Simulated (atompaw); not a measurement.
## LDA (PW92) PAW (atompaw) dataset for antimony, scalar-relativistic all-electron reference.

Input for atompaw 4.2.0.5:

```
Sb 51
LDA-PW scalarrelativistic loggrid 1500 logderivrange -4 5 226
5 5 4 0 0 0
5 1 3
0 0 0
c
c
c
c
v
c
c
c
v
c
v
2
2.45 2.40 1.85 1.65
y
-0.05
n
y
1.05
n
y
-2
n
custom rrkj gramschmidtortho sinc
bessel
2.45
2.45
2.45
2.45
2.45
2.45
PWSCFOUT
UPFDX 0.0125d0 UPFXMIN -7.d0 UPFZMESH 51.d0
END
```

Command:

```bash
atompaw < Sb.input > Sb.log
```

Output (summary file):

```
Completed calculations for Sb (AE)

 Exchange-correlation type: LDA, Perdew-Wang correlation

 Radial integration grid is logarithmic
 r0 =   1.7079462E-04 h =   8.7105254E-03   n =      1500 rmax =   8.0000000E+01

 Scalar relativistic calculation

 AEatom converged in  30 iterations
   nz     =  51.00
   delta  =       7.430322375605E-17

 All Electron Orbital energies:
  n  l      occupancy      energy
  1  0      2.0000000E+00 -2.2248637E+03
  2  0      2.0000000E+00 -3.3862742E+02
  3  0      2.0000000E+00 -6.6349903E+01
  4  0      2.0000000E+00 -1.0914217E+01
  5  0      2.0000000E+00 -9.6175251E-01
  2  1      6.0000000E+00 -3.0418200E+02
  3  1      6.0000000E+00 -5.5120656E+01
  4  1      6.0000000E+00 -7.4679100E+00
  5  1      3.0000000E+00 -3.6695342E-01
  3  2      1.0000000E+01 -3.7933991E+01
  4  2      1.0000000E+01 -2.4664897E+00

 Total energy
   Total                    :   -12951.93531462314240

 ---
 Completed calculations for Sb (SC)

 Exchange-correlation type: LDA, Perdew-Wang correlation

 Radial integration grid is logarithmic
 r0 =   1.7079462E-04 h =   8.7105254E-03   n =      1500 rmax =   8.0000000E+01

 Scalar relativistic calculation

 SCatom converged in   1 iterations
   nz     =  51.00
   delta  =       3.536455895355E-17

 Valence Electron Orbital energies:
  n  l      occupancy      energy
   5  0      2.0000000E+00 -9.6175251E-01
   5  1      3.0000000E+00 -3.6695342E-01
   4  2      1.0000000E+01 -2.4664897E+00

 Total energy
   Total                    :   -12951.93531462059764
   Valence                  :     -464.50469418865981

 PAW parameters:
       lmax =            2
         rc =    2.4540728119626762
        irc =         1100
   rc_shape =    2.4116875790394134
    rc_vloc =    1.8570511588401548
    rc_core =    1.6582154166962007
   Vloc: truncated form - Vps(r)=A.sin(qr)/r for r<rc
   Projector type: RRKJ pseudization + Gram-Schmidt ortho.
   Sinc^2 compensation charge shape zeroed at   2.4117E+00

 Number of basis functions     6
 No.   n  nodes  l      Energy         Cp coeff         Occ
  1    5    4    0   -0.9617525E+00  0.1000000E+01  0.2000000E+01
  2  999    5    0   -0.5000000E-01  0.1072931E-01  0.0000000E+00
  3    5    3    1   -0.3669534E+00  0.1000000E+01  0.3000000E+01
  4  999    4    1    0.1050000E+01  0.3408933E-01  0.0000000E+00
  5    4    1    2   -0.2466490E+01  0.1000000E+01  0.1000000E+02
  6  999    2    2   -0.2000000E+01  0.4863395E+00  0.0000000E+00

 Eigenvalues of overlap operator (in the basis of projectors):
    1        2.59590858E-02
    2        2.75628058E-02
    3        9.13491127E-02
    4        4.60833521E-01
    5        1.99560382E+00
    6        3.50382650E+01

 Orbital leakage outside PAW augmentation regions
   orb  is_core?  %out_of_sphere
   1 0    T           0.00
   2 0    T           0.00
   3 0    T          -0.00
   4 0    T           0.00
   5 0    F          33.19
   2 1    T          -0.00
   3 1    T           0.00
   4 1    T           0.03
   5 1    F          60.58
   3 2    T           0.00
   4 2    F           0.76

 Summary of PAW energies
   Total valence energy     :   -464.50470956301234
   Smooth energy            :     10.58346745922836
   One center               :   -475.08817702224070
   Smooth kinetic           :     11.09455582963141
   Vloc energy              :      0.56500933282207
   Smooth exch-corr         :     -7.39874368973866
   One-center xc            :   -321.74710909975005
```

The run took about 2.3 s on one core of a shared server CPU.
